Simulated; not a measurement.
The same redistribution along the group F, Cl, Br.

Program: an electronic-structure code. Geometries: PBE0-D4/def2-TZVP. ΔE: electronic, gas phase. CCSD(T)/CBS is the MP2 limit (def2-TZVPP, def2-QZVPP) plus CCSD(T) − MP2 in def2-TZVPP, frozen cores. This one scheme is used for every species. Functionals use def2-TZVPP. For Br outer-core shells are correlated without core-valence functions, which leaves a few kJ/mol of doubt a bond. Scalar relativity is left out up to krypton. Each species was taken in one conformer, which may not be the lowest.

```tsv
reaction	ωB97M-V (kJ/mol)
`NCBF` + `N[SiH](O)F` → `FBF` + `NC[SiH](N)O`	9
`NCBCl` + `N[SiH](O)Cl` → `ClBCl` + `NC[SiH](N)O`	36
`NCBBr` + `N[SiH](O)Br` → `BrBBr` + `NC[SiH](N)O`	44
```

Task: Give the CCSD(T)/CBS values in the same order. (An estimate is asked.)

Result: The calculation gave: 11, 36, 41 kJ/mol.

Largest T1 diagnostic: 0.013, for `FBF`.

Wall-clock times of runs on species here: PBE0-D4/def2-TZVP vibrational analysis (8 runs), 13 s to 2.2 min each. They ran on 2 to 4 threads of various AMD EPYC, Arm Neoverse and Intel Xeon processors (where recorded). Some shared hosts; development build.
